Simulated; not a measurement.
# How the barrier moves along a series

1,2-elimination: in every member these bonds form or tighten: Cl–H; these break or loosen: B–Cl, H–N. Only the spectator groups change.

Gas-phase electronic energies, without zero-point energy, by CCSD(T) at an estimated basis limit (MP2 extrapolated from triple and quadruple zeta, plus CCSD(T) − MP2 in triple zeta); the program, def2-TZVPP and QZVPP, frozen cores, on PBE0-D4/def2-TZVP structures. Extrapolation: Hartree–Fock as exp(−7.88 √X), correlation as X^−2.97. All energies, in eV, count from the reactant; the end structure is reached by relaxing down from the saddle. Brackets give SMILES, or, where every atom is bracketed, only which atoms are joined. Steps whose reference was doubtful or whose search ended elsewhere are left out.

| reactants | products | saddle | end structure | saddle by PBE-D4/TZ |
| --- | --- | --- | --- | --- |
| BNH₂ClF ([NH2][B]([F])[Cl]) | BNHF ([NH][B][F]) + HCl | 3.262 | 2.738 | 2.945 |
| CH₄BCl₂N ([CH3][NH][B]([Cl])[Cl]) | CH₃BClN ([CH3][N][B][Cl]) + HCl | ? | 2.357 | 2.784 |
| CH₅BClN ([CH3][NH][BH][Cl]) | CH₄BN ([BH][N][CH3]) + HCl | 2.962 | 2.085 | 2.680 |
| CH₄BClFN ([CH3][NH][B]([F])[Cl]) | CH₃BFN ([CH3][N][B][F]) + HCl | 3.253 | 2.657 | 2.912 |

Task: What is the height of the saddle for CH₄BCl₂N ([CH3][NH][B]([Cl])[Cl])? (An estimate is asked for; the value comes from the calculation.)

Result: Computed: 3.124 eV relative to the reactant, between the members at 2.962 and 3.253.

Task: How do the PBE-D4 saddles lie against the coupled-cluster estimate?

Result: All lower, by 0.282 to 0.341 eV.

T1 diagnostic: at most 0.014.

For scale, one of the runs: CCSD(T)/def2-TZVPP, 233 basis functions, launched by `dft run in.yaml --threads 4 --pin off --events-out ev --progress --plain --max-ram 9574MiB`. Hardware: 4 CPU threads of an Intel Xeon, shared host. Wall time 3 min; peak host memory 4.1 GiB.
